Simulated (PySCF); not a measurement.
NICS in rings of unrelated molecules.

Probes without a nucleus sit at each ring's centroid and 1 Å off its mean plane on both sides; NICS is minus the shielding there, NICSzz its component along the normal. Level: GIAO PBE0/pcSseg-1 (PySCF, non-relativistic, gas phase) on the GFN2-xTB geometries, one conformer each. Atom numbers follow the mapped SMILES.

**Question.** Order these rings by mean NICS(1)zz, lowest (most negative) first (ppm).
A. ring C5–C6–C7 in `[CH:1]1=[CH:2][CH2:3][C:4]([CH:5]2[CH2:6][CH2:7]2)=[CH:8]1`
B. ring C7–C8–C9–C10–C11–C12 in `[F:1][CH:2]([F:3])[C@H:4]1[O:5][CH2:6][c:7]2[cH:8][cH:9][cH:10][cH:11][c:12]21`
C. ring C2–C4–C5 in `[CH3:1][C:2]1([F:3])[CH2:4][CH2:5]1`
D. ring C4–C5–C6–C7–O8 in `[O:1]=[C:2]=[P:3][c:4]1[cH:5][cH:6][cH:7][o:8]1`
E. ring N3–C4–C5–C6–N7 in `[CH3:1][CH2:2][n:3]1[cH:4][cH:5][cH:6][n:7]1`
F. ring C3–C4–P5–C6–S7 in `[CH:1]#[C:2][c:3]1[cH:4][p:5][cH:6][s:7]1`
G. ring C4–O5–C6–C7–C8–O9 in `[NH2:1][C:2](=[O:3])[CH:4]1[O:5][CH2:6][CH2:7][CH2:8][O:9]1`

**Answer.** E (-31.7), B (-28.5), F (-25.9), D (-24.6), A (-23.0), C (-19.0), G (2.5).

```tsv
SMILES	ring	NICS(0)	NICS(1)	NICS(1)zz	HOMA	rms pucker (Å)	ring atoms with four or more neighbours
CCn1cccn1	5-membered ring with 2 N; formal bonds all aromatic	-13.8	-12.1	-31.7	0.97	0.00	0
FC(F)[C@H]1OCc2ccccc21	6-membered carbocycle; formal bonds all aromatic	-8.5	-11.2	-28.5	0.99	0.00	0
C#Cc1cpcs1	5-membered ring with P and S; formal bonds all aromatic	-11.9	-11.6	-25.9	0.79	0.00	0
O=C=Pc1ccco1	5-membered ring with O; formal bonds all aromatic	-11.0	-9.6	-24.6	0.48	0.00	0
C1=CCC(C2CC2)=C1	3-membered carbocycle; formal bonds all single	-42.6	-7.4	-23.0	–	0.00	3
CC1(F)CC1	3-membered carbocycle; formal bonds all single	-39.2	-7.8	-19.0	–	0.00	3
NC(=O)C1OCCCO1	6-membered ring with 2 O; formal bonds all single	-2.5	-1.6	2.5	–	0.22	4
```

NICS(0) gives another order. The isotropic NICS(1) gives another order. Over the 4 rings with a HOMA value its correlation coefficient with NICS(1)zz is -0.82. HOMA uses Krygowski's 1993 parameters; it is left out where a ring has a four-coordinate atom, a triple bond, no multiple bond or a kind of bond without parameters. NICS(1) and NICS(1)zz are means over the two faces.

Time and hardware: 7 timed runs behind this (PBE0/pcSseg-1 NMR shielding; inputs of 10 to 20 atoms) took 7.9 to 67 s of wall time each (median 24 s), on one thread of various Arm Neoverse and Intel Xeon processors (where recorded). Some hosts were shared, so the times are rough.
